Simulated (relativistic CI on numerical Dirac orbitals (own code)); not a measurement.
## Pu LXVIII: computed level list

These numbers are calculated, not measured: Dirac-Coulomb-Breit CI, KLI orbitals optimised for each configuration, model QED (radiative potential, 1s self-energy scaled to tabulated hydrogen-like ionisation energies), unscaled Slater integrals (own radial code, finite nucleus).

Configurations in the expansion (outside the closed core [Ne]): 3s2 3p6 3d9, 3s2 3p5 3d10, 3s 3p6 3d10, 3s2 3p6 3d8 4s, 3s2 3p6 3d8 4p, 3s2 3p4 3d10 4s, 3s2 3p6 3d8 4d, 3s2 3p5 3d9 4s, 3s2 3p4 3d10 4p, 3s2 3p6 3d8 4f, 3s2 3p4 3d10 4d, 3s2 3p5 3d9 4p, 3s2 3p6 3d7 4s2, 3s 3p5 3d10 4s, 3s2 3p5 3d9 4d, 3s2 3p6 3d7 4s 4p. Levels of other configurations are missing.

The lowest level is 3s2 3p6 3d9 2D_5/2, with 100 % of that term; Hund's rules for 3s2 3p6 3d9 give 2D with J = 5/2, in agreement.

| No. | Configuration | Term | J | E (eV) | % | Landé g |
| --- | --- | --- | --- | --- | --- | --- |
| 1 | 3s2 3p6 3d9 | 2D | 5/2 | 0.00 | 100 | 1.181 |
| 2 | 3s2 3p6 3d9 | 2D | 3/2 | 209.97 | 100 | 0.779 |
| 3 | 3s2 3p5 3d10 | 2P° | 3/2 | 742.01 | 100 | 1.313 |
| 4 | 3s2 3p5 3d10 | 2P° | 1/2 | 1784.31 | 100 | 0.636 |
| 5 | 3s 3p6 3d10 | 2S | 1/2 | 2143.53 | 100 | 1.972 |
| 6 | 3d8(3F) 4s | 4F | 9/2 | 2880.30 | 84 | 1.279 |
| 7 | 3d8(3F) 4s | 2F | 7/2 | 2884.71 | 61 | 1.101 |
| 8 | 3d8(1D) 4s | 2D | 5/2 | 2894.14 | 48 | 1.338 |
| 9 | 3d8(1D) 4s | 2D | 3/2 | 2896.44 | 49 | 1.004 |
| 10 | 3d8(1S) 4s | 2S | 1/2 | 2923.85 | 55 | 2.002 |
| 11 | 3d8(3F) 4p | 4D° | 7/2 | 3028.52 | 45 | 1.252 |
| 12 | 3d8(3F) 4p | 2G° | 9/2 | 3030.40 | 41 | 1.129 |
| 13 | 3d8(1D) 4p | 2P° | 3/2 | 3041.74 | 30 | 1.272 |
| 14 | 3d8(1D) 4p | 2F° | 5/2 | 3042.75 | 39 | 1.070 |
| 15 | 3d8(1S) 4p | 2P° | 1/2 | 3071.09 | 65 | 0.652 |
| 16 | 3d8(3F) 4s | 4F | 7/2 | 3089.68 | 76 | 1.195 |
| 17 | 3d8(3F) 4s | 4F | 5/2 | 3090.98 | 63 | 0.953 |
| 18 | 3d8(3P) 4s | 4P | 5/2 | 3103.19 | 49 | 1.290 |
| 19 | 3d8(3P) 4s | 4P | 3/2 | 3104.42 | 29 | 1.085 |
| 20 | 3d8(1G) 4s | 2G | 9/2 | 3108.98 | 84 | 1.128 |
| 21 | 3d8(1G) 4s | 2G | 7/2 | 3110.20 | 83 | 0.914 |
| 22 | 3d8(3P) 4s | 4P | 3/2 | 3110.95 | 63 | 1.538 |
| 23 | 3d8(3P) 4s | 2P | 1/2 | 3113.85 | 67 | 1.315 |
| 24 | 3d8(3F) 4p | 4G° | 7/2 | 3237.66 | 55 | 1.001 |
| 25 | 3d8(3F) 4p | 4F° | 5/2 | 3238.93 | 38 | 1.102 |
| 26 | 3s2 3p6 3d8 4p | 2D° | 3/2 | 3250.84 | 25 | 1.181 |
| 27 | 3d8(3P) 4p | 2D° | 5/2 | 3252.86 | 28 | 1.066 |
| 28 | 3d8(1G) 4p | 2H° | 9/2 | 3256.27 | 62 | 0.978 |
| 29 | 3d8(3P) 4p | 4P° | 1/2 | 3257.00 | 52 | 1.775 |
| 30 | 3d8(1G) 4p | 2F° | 7/2 | 3259.90 | 53 | 1.070 |
| 31 | 3d8(3P) 4p | 4D° | 3/2 | 3262.17 | 42 | 1.264 |
| 32 | 3d8(3F) 4s | 4F | 3/2 | 3307.24 | 63 | 0.558 |
| 33 | 3d8(3F) 4s | 2F | 5/2 | 3309.05 | 37 | 1.029 |
| 34 | 3d8(1S) 4s | 2S | 1/2 | 3342.05 | 45 | 1.973 |
| 35 | 3d8(3F) 4p | 4G° | 11/2 | 3403.61 | 83 | 1.226 |
| 36 | 3d8(3F) 4p | 4F° | 9/2 | 3407.99 | 57 | 1.214 |
| 37 | 3d8(3F) 4p | 2D° | 5/2 | 3408.30 | 59 | 1.131 |
| 38 | 3d8(3F) 4p | 2F° | 7/2 | 3408.40 | 54 | 1.196 |
| 39 | 3d8(1D) 4p | 2D° | 5/2 | 3417.44 | 56 | 1.230 |
| 40 | 3d8(1D) 4p | 2F° | 7/2 | 3421.52 | 47 | 1.230 |
| 41 | 3d8(1D) 4p | 2P° | 1/2 | 3421.89 | 60 | 1.003 |
| 42 | 3d8(3P) 4p | 2P° | 3/2 | 3423.28 | 52 | 1.203 |
| 43 | 3d8(1S) 4p | 2P° | 3/2 | 3449.59 | 55 | 1.326 |
| 44 | 3d8(3F) 4p | 4G° | 5/2 | 3454.84 | 47 | 0.764 |
| 45 | 3d8(3F) 4p | 2D° | 3/2 | 3461.66 | 42 | 0.821 |
| 46 | 3d8(1S) 4p | 2P° | 1/2 | 3491.30 | 56 | 0.651 |
| 47 | 3s2 3p5 3d9 4s | 4F° | 9/2 | 3594.24 | 95 | 1.305 |
| 48 | 3s2 3p5 3d9 4s | 2F° | 7/2 | 3600.83 | 70 | 1.145 |
| 49 | 3d8(3F) 4d | 4P | 5/2 | 3607.29 | 38 | 1.340 |
| 50 | 3s2 3p5 3d9 4s | 2D° | 3/2 | 3609.94 | 30 | 0.991 |
| 51 | 3s2 3p5 3d9 4s | 2D° | 5/2 | 3610.07 | 39 | 1.286 |
| 52 | 3d8(3F) 4d | 4F | 7/2 | 3612.08 | 30 | 1.199 |
| 53 | 3d8(3F) 4d | 2H | 11/2 | 3613.46 | 46 | 1.079 |
| 54 | 3d8(3F) 4p | 4G° | 9/2 | 3614.03 | 66 | 1.156 |
| 55 | 3d8(3F) 4p | 4D° | 5/2 | 3614.71 | 40 | 1.166 |
| 56 | 3d8(3F) 4p | 4F° | 7/2 | 3615.47 | 53 | 1.151 |
| 57 | 3d8(3F) 4d | 4G | 9/2 | 3616.65 | 31 | 1.125 |
| 58 | 3d8(3F) 4p | 4D° | 3/2 | 3620.27 | 29 | 0.977 |
| 59 | 3d8(1D) 4d | 2D | 3/2 | 3622.64 | 46 | 1.056 |
| 60 | 3d8(1D) 4d | 2F | 5/2 | 3624.19 | 40 | 1.064 |
| 61 | 3d8(3P) 4p | 4D° | 7/2 | 3625.82 | 37 | 1.194 |
| 62 | 3d8(3P) 4p | 4P° | 5/2 | 3625.92 | 40 | 1.239 |
| 63 | 3d8(3P) 4p | 2P° | 3/2 | 3629.23 | 35 | 1.066 |
| 64 | 3d8(1D) 4d | 2G | 7/2 | 3629.56 | 42 | 1.024 |
| 65 | 3d8(1D) 4p | 2P° | 1/2 | 3629.66 | 33 | 0.903 |
| 66 | 3d8(1G) 4p | 2H° | 11/2 | 3630.25 | 83 | 1.104 |
| 67 | 3d8(1G) 4p | 2F° | 5/2 | 3630.27 | 65 | 0.936 |
| 68 | 3d8(1D) 4d | 2P | 1/2 | 3630.66 | 35 | 1.523 |
| 69 | 3s2 3p5 3d9 4s | 4D° | 7/2 | 3634.18 | 38 | 1.211 |
| 70 | 3d8(3P) 4p | 2P° | 1/2 | 3636.00 | 49 | 1.213 |

Energies count from the lowest computed level; ° marks odd parity. Percentages are summed over parent terms; the parents shown are those of the largest component, closed shells are left out there.

The mean weight of the leading LS term, summed over parents, in these 70 levels is 54 %, and that of the leading jj configuration (from the same eigenvectors) 96 %, so the LS labels are nominal.

At this charge energies of transitions that change n are usually good to better than 1 %, and those within a shell (Δn = 0) to a few per cent.

LS names give the leading component of a level, which can be under half, so a name can repeat, a term be missing and a line seem to break the LS rules.

The run behind this needed 0.55 s (wall time) on one thread (processor not recorded).
